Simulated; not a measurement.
Correlation energies of CH$_{6}$AlFSSi, SMILES `[F][AlH][CH2][SiH2]S` by basis set

Z-matrix (Å, degrees):
```
Al
C 1 1.992
Si 1 2.872 2 39.3
F 1 1.667 2 113.6 3 -104.4
S 1 2.560 2 86.9 3 -6.8
H 1 1.581 2 122.2 3 101.2
H 2 1.093 1 110.0 3 116.7
H 2 1.092 1 114.9 3 -119.3
H 3 1.483 1 115.3 2 100.5
H 3 1.484 1 133.6 2 -88.7
H 5 1.346 1 88.1 2 -89.9
```

The species carries charge 0 and has multiplicity 1. The geometry is a stationary point of PBE0-D4/def2-TZVP. It is one conformer, not always the lowest. Frozen core, restricted reference. CBS rows extrapolate triple and quadruple zeta; past MP2 they add the triple-zeta difference.

```json
{"basis": "def2-TZVPP", "HF (Eh)": "-1069.40157", "MP2 corr.": "-0.81321", "CCSD corr.": "-0.86488", "(T)": "-0.03282", "CCSD(T) total": "-1070.29927"}
{"basis": "def2-QZVPP", "HF (Eh)": "-1069.43588", "MP2 corr.": "-0.88058", "CCSD corr.": "–", "(T)": "–", "CCSD(T) total": "–"}
{"basis": "CBS(def2)", "HF (Eh)": "-1069.44061", "MP2 corr.": "-0.93049", "CCSD corr.": "-0.98215", "(T)": "as TZ", "CCSD(T) total": "-1070.45558"}
```

Wall-clock times of runs on this molecule (11 atoms): PBE0-D4/def2-TZVPP single point, 2.9 s; MP2/def2-QZVPP single point, 20 s; PBE0-D4/def2-TZVP relaxation, 37 s; CCSD(T)/def2-TZVPP single point, 96 s. They ran on 4 threads of Intel Xeon Platinum 8488C. The hosts were shared with other jobs. The program was a development build.
